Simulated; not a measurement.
Results of a calculation; reference values are marked as such.
Fr32+, configuration [Kr] 4d10 4f9. Level of theory: Dirac Kohn-Sham, LB94 model potential, spin-unpolarised, spherical densities, finite nucleus; open shells fill j = l - 1/2 first; Fermi nuclear charge, rms radius 5.6951 fm (a radial shooting solver on a logarithmic mesh with Libxc functionals).

Radial electron density D(r) = 4 pi r^2 rho(r):

r (bohr)   D(r) (e/bohr)
0.0005785          7.827
0.0007354          11.09
0.0009424          15.75
0.001198           21.88
0.001523           30.00
0.001952           40.89
0.002481           54.06
0.003154           69.69
0.004042           87.64
0.005138           105.1
0.006531           120.0
0.00837            129.5
0.01064            130.7
0.01363            124.5
0.01733            116.9
0.02204            117.1
0.02824            131.8
0.0359             154.1
0.04563            165.8
0.05848            153.5
0.07434            134.5
0.0945             138.2
0.1211             156.0
0.154              141.1
0.1957             99.36
0.2508             86.66
0.3188             96.80
0.4053             76.54
0.5194             33.29
0.6603             7.732
0.8394            0.8505
1.076            0.03393

D(r) has 4 maxima, at r = 0.00974, 0.0456, 0.126, 0.319 bohr, and minima at 0.0195, 0.0812, 0.235 bohr, inside which lie 2.05, 11.02, 30.29 electrons.

Run time: the calculation behind this took 0.2 s (wall time) on one thread (processor not recorded).
